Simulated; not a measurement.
Two structures of C$_{2}$H$_{9}$AlO$_{2}$, singlet, reached by relaxing down either side of one saddle point (PBE0-D4/def2-TZVP). Energies are electronic, without zero-point energy. Program: an electronic-structure code. Basis: def2-TZVPP and def2-QZVPP. Cores are frozen in the correlated methods. Extrapolation: Hartree–Fock as exp(−7.88 √X), correlation as X^−2.97. First:

```xyz
14
angstrom
Al 0.1626 -0.1712 0.0943
C 0.3437 1.6218 0.8753
C -1.4148 -1.2745 0.4583
O 1.6600 -1.0049 -0.2741
H 0.3178 1.1936 -2.0812
O 0.1613 0.2656 -1.8772
H 1.2389 2.1488 0.5275
H 0.4243 1.5648 1.9663
H -0.5214 2.2617 0.6672
H -1.4949 -2.1271 -0.2234
H -2.3419 -0.6985 0.3702
H -1.3960 -1.6794 1.4763
H 1.8619 -1.8842 0.0370
H 0.9986 -0.2168 -2.0165
```

Second:

| atom | x (Å) | y (Å) | z (Å) |
| --- | --- | --- | --- |
| Al1 | 0.2350 | -0.9126 | -0.6507 |
| C2 | 0.3324 | 1.9244 | 0.6415 |
| C3 | -1.4325 | -1.2461 | 0.2810 |
| O4 | 1.7696 | -1.3582 | -0.0631 |
| H5 | -0.0083 | 1.8444 | -0.3930 |
| O6 | 0.1891 | -0.2552 | -2.2148 |
| H7 | 0.6984 | 2.9374 | 0.8077 |
| H8 | 1.1531 | 1.2283 | 0.8311 |
| H9 | -0.4941 | 1.7194 | 1.3210 |
| H10 | -1.8022 | -2.2548 | 0.0716 |
| H11 | -2.2067 | -0.5455 | -0.0417 |
| H12 | -1.3251 | -1.1598 | 1.3653 |
| H13 | 1.9093 | -1.7866 | 0.7788 |
| H14 | 0.9822 | -0.1353 | -2.7347 |

(1) Which bonds change from the first to the second?

(2) Give the saddle point's structure and its height above each. (To be estimated.)

The T1 diagnostic stays at or below 0.012.

## Answers

(1) C₂H₇AlO ([CH3][Al]([CH3])[OH]) + H₂O → CH₅AlO₂ ([CH3][Al]([OH])[OH]) + CH₄; bonds formed: C2–H5; dative contacts that become bonds: Al1–O6; bonds broken: Al1–C2, H5–O6.

(2) By the calculation: 19.05 kcal/mol above the first and 36.87 kcal/mol above the second (CCSD(T) at an estimated basis limit (MP2 extrapolated from triple and quadruple zeta, plus CCSD(T) − MP2 in triple zeta)).
```
atom    x (Å)    y (Å)    z (Å)
 Al1   0.2001  -0.4182  -0.1609
  C2   0.3330   1.5988   0.4895
  C3  -1.4476  -1.2667   0.4299
  O4   1.7326  -1.1779  -0.0538
  H5   0.3487   1.1980  -0.9415
  O6   0.1949   0.4206  -1.8283
  H7   0.9216   2.4655   0.1681
  H8   0.8600   1.2493   1.3881
  H9  -0.6515   1.9602   0.7916
 H10  -1.5666  -2.2620  -0.0099
 H11  -2.3262  -0.6790   0.1488
 H12  -1.4750  -1.3911   1.5171
 H13   1.8844  -1.9946   0.4156
 H14   0.9917   0.2969  -2.3542
```

The step is the kind of ligand exchange by which a precursor binds to a hydroxyl group, or is hydrolysed, in atomic layer deposition of oxides.

Labels in which every atom is bracketed show which atoms are joined, not bond orders.

For scale, one of the runs: CCSD(T)/def2-TZVPP, 292 basis functions, launched by `dft run in.yaml --threads 8 --pin off --events-out ev --progress --plain --max-ram 19148MiB`. Hardware: 8 CPU threads of an Intel Xeon, shared host. Wall time 3.2 min; peak host memory 9.6 GiB.
